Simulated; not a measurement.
C2H28Sn13, a nanocrystal cut from the lattice of tin (2 of the caps CH3), 43 atoms. Hardware: 2 threads of AMD EPYC 7R13 on a shared host and a share (18 GiB) of an NVIDIA H100 80GB HBM3.

In the def2 sets Sn takes a core potential; there is no spin–orbit coupling. Single mean-field runs in def2-SVP, def2-TZVP are fitted with def2-universal-jkfit.

**Question.** How many basis functions does each of these runs have, and roughly what does it cost? r2SCANh-D4/def2-SVP, charge 0 singlet, energy, from earlier orbitals; PBE with 5 % exact exchange/def2-SVP, charge 0 singlet, energy, from earlier orbitals; PBE0-D4/def2-SVP, charge 0 triplet at the geometry of the charge 0 singlet, energy; PBE with 15 % exact exchange/def2-SVP, charge 0 singlet, energy, from earlier orbitals; PBE-D4/def2-TZVP, charge 0 singlet, energy, from earlier orbitals; PBE with 50 % exact exchange/def2-SVP, charge 0 singlet, energy, from earlier orbitals; PBE0-D4/def2-SVP, charge 0 singlet, energy and forces, from earlier orbitals; PBE0-D4/def2-TZVP, charge 0 singlet, energy, from earlier orbitals; PBE0-D4/def2-SVP, charge -1 doublet at the geometry of the charge 0 singlet, energy; LC-ωPBE/def2-SVP, charge 0 singlet, energy, from earlier orbitals; PBE-D4/def2-SVP, charge 0 triplet at the geometry of the charge 0 singlet, energy, from earlier orbitals; BLYP-D4/def2-SVP, charge -1 doublet at the geometry of the charge 0 singlet, energy, from earlier orbitals.

**Answer.** Other jobs shared the machine, so times can vary by a factor of up to 3. A dash marks memory too small to be measured apart from the calling script's.

| run | functions | fitting or Cholesky vectors | wall time | peak host memory (GiB) |
| --- | --- | --- | --- | --- |
| PBE with 15 % exact exchange/def2-SVP, charge 0 singlet, energy, from earlier orbitals | 506 | 3488 | 3.6 s | – |
| PBE with 50 % exact exchange/def2-SVP, charge 0 singlet, energy, from earlier orbitals | 506 | 3488 | 3.8 s | – |
| PBE with 5 % exact exchange/def2-SVP, charge 0 singlet, energy, from earlier orbitals | 506 | 3488 | 3.8 s | – |
| r2SCANh-D4/def2-SVP, charge 0 singlet, energy, from earlier orbitals | 506 | 3488 | 5 s | – |
| LC-ωPBE/def2-SVP, charge 0 singlet, energy, from earlier orbitals | 506 | 3488 | 5 s | – |
| PBE-D4/def2-TZVP, charge 0 singlet, energy, from earlier orbitals | 880 | 3488 | 6.5 s | – |
| PBE0-D4/def2-SVP, charge 0 singlet, energy and forces, from earlier orbitals | 506 | 3488 | 6.5 s | 2 |
| PBE0-D4/def2-TZVP, charge 0 singlet, energy, from earlier orbitals | 880 | 3488 | 7 s | – |
| BLYP-D4/def2-SVP, charge -1 doublet at the geometry of the charge 0 singlet, energy, from earlier orbitals | 506 | 3488 | 8.5 s | – |
| PBE0-D4/def2-SVP, charge 0 triplet at the geometry of the charge 0 singlet, energy | 506 | 3488 | 10 s | – |
| PBE-D4/def2-SVP, charge 0 triplet at the geometry of the charge 0 singlet, energy, from earlier orbitals | 506 | 3488 | 10 s | – |
| PBE0-D4/def2-SVP, charge -1 doublet at the geometry of the charge 0 singlet, energy | 506 | 3488 | 11 s | – |
